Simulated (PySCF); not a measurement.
Match the calculated data to a structure.

All candidates are C3H12AsB.

| technique | computed result |
| --- | --- |
| 1H NMR | chemical shifts (computed TMS as zero) by class: 3.88 (3 H), 1.80 (2 H), 1.29 (2 H), 0.72 (3 H), 0.51 (2 H) ppm [GIAO HF/pcSseg-1] |
| Polarisability | 88.2 au [wB97X-D/def2-SVPD] |
| Dipole | 3.31 D [wB97X-D/def2-SVPD] |
| Valence photoelectron | vertical ionisation energy: 9.87 eV [ΔSCF wB97X-D/def2-SVPD] |
| XPS | B1s 194.0, C1s 289.3, C1s 290.0, C1s 290.3 eV [ΔSCF SCAN, pcX-2 on the ionised atom, pcseg-1 elsewhere, spin-free X2C] |
| Rotational structure | rotational constants A, B, C: 5.238, 1.476, 1.238 GHz [PBE0-D3(BJ)/def2-SVP] |
| UV, first state | lowest singlet excitation: 7.33 eV (169 nm, f = 0.051) [TDDFT wB97X-D/def2-SVPD] |
| 13C NMR | chemical shifts (computed TMS as zero) by class: 23.3 (1 C), 17.4 (1 C), 14.4 (1 C) ppm [GIAO HF/pcSseg-1] |

Gas-phase values; electronic properties from PySCF, density fitting. Levels stand in brackets. Isolated species at its PBE0-D3(BJ)/def2-SVP geometry (one conformer only). The calculation (core ionisation apart) is non-relativistic and has no spin–orbit coupling, an omission that weighs most on arsenic. Each NMR value is the plain mean over a class of atoms that symmetry, rotation or inversion makes alike.

Task: Which candidate is it?
A. `CB(C)(C)<-[AsH3]`
B. `CCC[BH2-][AsH3+]`
C. `[BH3-][AsH2+]CCC`
D. `[H]B([H])([H])<-[As](C)(C)C`

Result: B. It is `CCC[BH2-][AsH3+]`. Numbering: `[CH3:1][CH2:2][CH2:3][BH2-:4][AsH3+:5]`. 3 carbons fall into 3 classes; from least to most shielded: chain CH2 carbon [C2] (23.3 ppm), methyl carbon [C1] (17.4 ppm), sp3 carbon bound to boron [C3] (14.4 ppm). Hydrogen classes from least to most shielded: 3 H on an arsenic bonded to B and 3 H, As5 (3.88 ppm), 2 H on a four-coordinate boron, B4 (1.80 ppm), 2 H on a chain CH2 carbon, C2 (1.29 ppm), 3 H on a methyl carbon, C1 (0.72 ppm, a mean of values up to 1.0 ppm apart in this geometry), 2 H on an sp3 carbon bound to boron, C3 (0.51 ppm, a mean of values up to 1.0 ppm apart in this geometry). The core levels belong to: B1s 194.0 eV, four-coordinate boron [B4]; C1s 289.3 eV, sp3 carbon bound to boron [C3]; C1s 290.0 eV, chain CH2 carbon [C2]; C1s 290.3 eV, methyl carbon [C1]. No core level of As was computed. The first electron is taken from the HOMO, whose largest Löwdin shares are 0.30 on the sp3 carbon bound to boron, 0.23 on the four-coordinate boron, 0.13 on the chain CH2 carbon and 0.09 on a methylene hydrogen. The optimised geometry has point group C1 and is an asymmetric top. NMR values of atoms bound to As lack the spin–orbit term that these neighbours bring.

The others, at the same levels:
- `[BH3-][AsH2+]CCC` fails: its computed core binding energies are B1s 193.5, C1s 291.0, C1s 291.1, C1s 291.2 eV, rotational constant A is 10.399 GHz (against 5.238 GHz) and smallest rotational constant is 1.152 GHz (against 1.238 GHz).
- `[H]B([H])([H])<-[As](C)(C)C` fails: its computed core binding energies are B1s 193.1, C1s 290.8 (×3) eV, lowest singlet excitation is 7.70 eV (161 nm, f = 0.057) (against 7.33 eV) and rotational constant A is 3.169 GHz (against 5.238 GHz).
- `CB(C)(C)<-[AsH3]` fails: its computed core binding energies are B1s 194.2, C1s 289.3 (×3) eV, lowest singlet excitation is 7.11 eV (174 nm, f = 0.195) (against 7.33 eV) and static isotropic polarisability is 89.9 au (against 88.2 au).

Each candidate is one conformer, not necessarily the lowest. The conformers computed, where there is a choice (atom-mapped SMILES and torsion angles):
- `[CH3:1][CH2:2][CH2:3][BH2-:4][AsH3+:5]`: C1–C2–C3–B4 -64°, C2–C3–B4–As5 82°
- `[BH3-:1][AsH2+:2][CH2:3][CH2:4][CH3:5]`: B1–As2–C3–C4 180°, As2–C3–C4–C5 180°

Cost: 11 timed runs behind this (inputs of 17 atoms) needed 8.4 s to 4.5 min of wall time each (median 72 s), on one thread of Arm Neoverse V1 or Intel Xeon at 2.7 GHz (where recorded). Of these: HF/pcSseg-1 NMR shielding, 8.4 s; PBE0-D3(BJ)/def2-SVP geometry optimisation (3 runs), 64 to 76 s each; TDDFT wB97X-D/def2-SVPD (3 runs), 72 s to 4.5 min each. The times give a sense of scale, and aren't a controlled comparison. Some hosts were shared, so the times are rough.
